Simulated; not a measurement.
`NC#C[SiH3]`, 9 atoms. The species carries charge 0 and has multiplicity 1. All runs use 2 threads of an Arm Neoverse V1 on a shared host. Correlated methods freeze the cores.

Task: Give the basis size and wall time and peak host memory of each of these runs. RHF-CCSD(T)/def2-SVP energy; direct RPA on PBE orbitals/def2-TZVPP energy; RHF-MP2/def2-QZVPP energy; RKS CAM-B3LYP-D4/def2-TZVPP energy; RHF-CCSD(T)/def2-TZVPP energy; RKS PBE0-D4/def2-TZVP relaxation (5 steps); RKS PBE0-D4/def2-QZVPP energy; RKS PBE-D4/def2-TZVPP energy and forces; RKS PBE0-D4/def2-TZVPP energy; RKS B2PLYP (frozen core)/def2-TZVPP energy; RKS PBE0-D4/def2-TZVP frequencies; RKS ωB97M-V/def2-SVP energy. (Best estimate.)

Result: the program gave: Other jobs shared the machine, so times are rough.

```json
{"level": "RKS PBE-D4/def2-TZVPP", "job": "energy and forces", "functions": "205", "wall time": "2.8 s", "peak host memory (GiB)": "0.21"}
{"level": "RHF-CCSD(T)/def2-SVP", "job": "energy", "functions": "85", "wall time": "2.8 s", "peak host memory (GiB)": "0.41"}
{"level": "RKS PBE0-D4/def2-TZVPP", "job": "energy", "functions": "205", "wall time": "2.8 s", "peak host memory (GiB)": "0.36"}
{"level": "RKS CAM-B3LYP-D4/def2-TZVPP", "job": "energy", "functions": "205", "wall time": "3.3 s", "peak host memory (GiB)": "0.41"}
{"level": "RKS ωB97M-V/def2-SVP", "job": "energy", "functions": "85", "wall time": "4.6 s", "peak host memory (GiB)": "0.41"}
{"level": "direct RPA on PBE orbitals/def2-TZVPP", "job": "energy", "functions": "205", "wall time": "4.8 s", "peak host memory (GiB)": "0.41"}
{"level": "RKS B2PLYP (frozen core)/def2-TZVPP", "job": "energy", "functions": "205", "wall time": "5.5 s", "peak host memory (GiB)": "0.41"}
{"level": "RKS PBE0-D4/def2-QZVPP", "job": "energy", "functions": "391", "wall time": "7.5 s", "peak host memory (GiB)": "0.94"}
{"level": "RKS PBE0-D4/def2-TZVP", "job": "relaxation (5 steps)", "functions": "160", "wall time": "18 s", "peak host memory (GiB)": "0.31"}
{"level": "RHF-MP2/def2-QZVPP", "job": "energy", "functions": "391", "wall time": "19 s", "peak host memory (GiB)": "1.6"}
{"level": "RHF-CCSD(T)/def2-TZVPP", "job": "energy", "functions": "205", "wall time": "71 s", "peak host memory (GiB)": "2.6"}
{"level": "RKS PBE0-D4/def2-TZVP", "job": "frequencies", "functions": "160", "wall time": "120 s", "peak host memory (GiB)": "0.41"}
```
